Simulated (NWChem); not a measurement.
```csv
,SMILES,formula,geometry optimised at
A,O=C[Si@H]1N=CO1,C2H3NO2Si,PBE-D3(BJ)/def2-SVP
B,O[Se]S,H2SeSO,PBE0/def2-SVP
C,[OH][Al]([O][SiH3])[F],AlSiH4O2F,PBE-D3(BJ)/def2-SVP
D,[F][V](=[O])([F])[NH2],VNH2OF2,PBE0/def2-SVP
```

Task: Rank by dipole moment, lowest first, as NWChem gives it at B3LYP/pcseg-1. Flexible species stand in one conformer each, which need not be the lowest.

Result: B (0.53 D), C (0.90 D), A (1.58 D), D (3.60 D)
